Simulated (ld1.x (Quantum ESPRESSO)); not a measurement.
**Wu–Cohen ultrasoft dataset for Nb, scalar-relativistic all-electron reference.**

```json
{
 "Element": "niobium",
 "Generator": "ld1.x (Quantum ESPRESSO) 7.5",
 "Type": "ultrasoft",
 "Functional": "Wu–Cohen",
 "Relativity": "scalar-relativistic",
 "Frozen core": "[Ar] 3d10 4s2",
 "Valence charge": "11",
 "Reference configuration": "4p6 4d3 5s0 5p0 (charge +2)",
 "Partial waves": "5s (bound, empty): rcut 1.60, rcutus 2.05 bohr; 5s channel at -0.85 Ry: rcut 1.60, rcutus 2.05 bohr; 4p (bound): rcut 0.45, rcutus 0.60 bohr; 5p (bound, empty): rcut 0.45, rcutus 0.60 bohr; 4d (bound): rcut 2.05, rcutus 2.70 bohr; 4d channel at 2.45 Ry: rcut 2.05, rcutus 2.70 bohr",
 "Local potential": "all-electron potential smoothed inside 0.70 bohr (lloc = -2)",
 "Core correction": "Bessel-smoothed model core, default radius (core density twice the valence density)",
 "Augmentation charge": "built from norm-conserving waves at rcut, not smoothed further"
}
```

All-electron outer shells of the reference configuration (Wu–Cohen, scalar-relativistic, ld1.x):

```json
{"shell": "4s", "level (eV)": "-75.87", "outermost node (bohr)": "0.53", "outermost maximum (bohr)": "1.02"}
{"shell": "4p", "level (eV)": "-51.85", "outermost node (bohr)": "0.54", "outermost maximum (bohr)": "1.12"}
{"shell": "4d", "level (eV)": "-19.07", "outermost node (bohr)": "0.55", "outermost maximum (bohr)": "1.45"}
{"shell": "5s", "level (eV)": "-16.78", "outermost node (bohr)": "1.38", "outermost maximum (bohr)": "2.72"}
{"shell": "5p", "level (eV)": "-12.04", "outermost node (bohr)": "1.57", "outermost maximum (bohr)": "3.28"}
```

Q: Does the generator finish with these settings?

A: No. ld1.x (Quantum ESPRESSO) 7.5 stopped with "run_pseudo: Errors in PS-KS equation": the pseudo-atom solver did not find the valence states with the expected number of nodes, which is the usual sign of a ghost state. The 4p radius of 0.45 bohr lies inside the outermost node of the all-electron wave at 0.54 bohr. Before that it printed "Warning: n=2, l=1 expected 0 nodes, found 1".

The calculation behind this lasted 0.57 s of wall time on one thread (processor not recorded).
